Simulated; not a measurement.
Yb(fmdH)3 (C3H9N6Yb). The state is a doublet with charge 0. Geometry PBE-D4/def2-SVP.

```xyz
19

Yb    0.0903    0.0333   -0.1601
N    -1.9913    1.1289   -0.0249
C    -1.6694    1.6866    1.1438
N    -0.3922    1.6495    1.5140
H    -2.9939    1.1408   -0.2260
H    -2.4497    2.1540    1.7961
H    -0.2216    2.0203    2.4518
N     0.4048   -0.3284   -2.4770
C     1.4342    0.5161   -2.5260
N     1.7917    1.1205   -1.3938
H     0.1974   -0.7868   -3.3668
H     1.9790    0.7106   -3.4840
H     2.5651    1.7806   -1.4985
N    -0.7730   -2.0681    0.5378
C     0.2163   -2.2096    1.4159
N     1.2639   -1.3905    1.3050
H    -1.5803   -2.6682    0.7226
H     0.1656   -2.9770    2.2291
H     1.9632   -1.5124    2.0411
```

In the def2 sets Yb takes a core potential; there is no spin–orbit coupling. B3LYP takes the VWN-RPA correlation. With an open 4f shell the SCF may have ended on a state above the lowest.

(1) Estimate the α-spin orbital energies around the gap (eV) with PBE-D4/def2-TZVP, r2SCAN-D4/def2-TZVP, B3LYP-D4/def2-TZVP, PBE0-D4/def2-SVP, PBE0-D4/def2-TZVP.

## Answers

(1) 
```tsv
orbital	PBE-D4/def2-TZVP	r2SCAN-D4/def2-TZVP	B3LYP-D4/def2-TZVP	PBE0-D4/def2-SVP	PBE0-D4/def2-TZVP
HOMO−5	-5.62	-7.03	-8.33	-8.42	-8.56
HOMO−4	-5.62	-6.46	-7.45	-7.52	-7.68
HOMO−3	-5.58	-6.45	-7.44	-7.51	-7.68
HOMO−2	-5.19	-5.45	-6.18	-6.18	-6.40
HOMO−1	-5.10	-5.32	-6.01	-5.99	-6.22
HOMO	-5.00	-5.18	-5.87	-5.88	-6.08
LUMO	-0.58	-0.44	0.02	0.51	0.27
LUMO+1	-0.56	-0.39	0.07	0.58	0.33
LUMO+2	-0.16	0.23	0.21	0.77	0.48
LUMO+3	-0.04	0.50	0.42	1.05	0.70
LUMO+4	0.09	0.78	0.60	1.07	0.84
LUMO+5	0.30	0.87	0.64	1.29	0.93
β HOMO	-4.87	-5.11	-5.87	-5.87	-6.08
β LUMO	-4.53	-4.43	-3.11	-2.36	-2.33
```

Wall time of the runs with 19 atoms in the input: PBE-D4/def2-TZVP single point, 39 s; PBE0-D4/def2-SVP single point, 72 s; B3LYP-D4/def2-TZVP single point, 2.5 min; PBE0-D4/def2-TZVP single point, 2.6 min; r2SCAN-D4/def2-TZVP single point, 5.3 min. They ran on 4 threads of Arm Neoverse V1. Launch command: `dft run in.yaml --threads 4 --pin off --events-out ev --progress --plain --max-ram 6963MiB`. The times give a sense of scale, and aren't a controlled comparison. The hosts were shared, so the times are rough. The program was a development build.
